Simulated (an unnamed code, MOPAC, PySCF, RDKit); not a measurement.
Pair of molecules: HI (SMILES I) (first 2 atoms) with Si2H6 (SMILES [SiH3][SiH3]); geometry from B3LYP-D3(BJ)/def2-TZVP, rigid monomers moved along the line of their centres of mass till H2···Si3 is 3.54 Å.
(charge 0, multiplicity 1):
```tsv
atom	x (Å)	y (Å)	z (Å)
I	-0.6121	-0.3548	-0.5704
H	0.3242	-0.2524	0.7434
Si	-0.3664	0.0632	4.2008
Si	0.1280	0.2463	6.4849
H	-1.1856	-1.1422	3.9317
H	0.8924	-0.0505	3.4184
H	-1.0994	1.2586	3.7212
H	-1.1247	0.3650	7.2697
H	0.9625	1.4468	6.7328
H	0.8682	-0.9533	6.9453
```

```
level                                                 interaction energy (kcal/mol)  cost
----------------------------------------------------  -----------------------------  ----
UFF                                                                           -0.75     -
PM3                                                                           -0.91     -
PM7                                                                           -0.33     -
HF/STO-3G (no counterpoise)                                                    0.09     -
PBE-D4/def2-TZVPPD                                                            -0.93    ×1
r2SCAN-D4/def2-TZVPPD                                                         -0.69    ×2
B3LYP/3-21G (no counterpoise)                                                 -0.32     -
PBE0/def2-TZVPPD                                                              -0.32    ×1
PBE0-D4/def2-TZVPPD                                                           -0.85    ×1
wB97X-V/def2-TZVPPD                                                           -0.78    ×3
wB97M-V/def2-TZVPPD                                                           -0.73    ×4
MP2/def2-TZVPPD                                                               -0.80  ×0.8
CCSD(T)/def2-SVPD                                                             -0.69    ×4
MP2/CBS(def2-SVPD, def2-TZVPPD) + ΔCCSD(T)/def2-SVPD                          -0.78    ×5
```

The rows run from -0.93 (PBE-D4/def2-TZVPPD) to 0.09 kcal/mol (HF/STO-3G (no counterpoise)). The dispersion term adds -0.53 in PBE0-D4. The 3 functionals in def2-TZVPPD without D3 or D4 span 0.46, from wB97X-V to PBE0.

Counterpoise-corrected where a basis set is named; no monomer relaxation. Rows marked so take none. RDKit's UFF carries no charges.

Frozen-core correlation. Filled d and f shells under p-block atoms count as core. CBS: X⁻³ extrapolation of the correlation energy, Hartree–Fock from the larger set. Rows in 3-21G, STO-3G carry no dispersion term and start afresh at each structure; the Pople sets are all-electron and without relativity. The state reached by PM3, PM7 isn't checked; PM7 holds dispersion and hydrogen-bond terms.

Programs: the unnamed code with Gaussian orbitals; MOPAC for PM3, PM7 (differences of heats of formation); PySCF for 3-21G rows, STO-3G rows, the dispersion terms; RDKit for the force fields. Each number belongs to the level named beside it. In def2 rows elements past Kr take small-core potentials, without spin–orbit coupling.

Costs are rough ratios of core time to PBE/def2-TZVPPD (about 7 s over the structures, on one shared machine); a dash marks a level with no comparable run of its own.
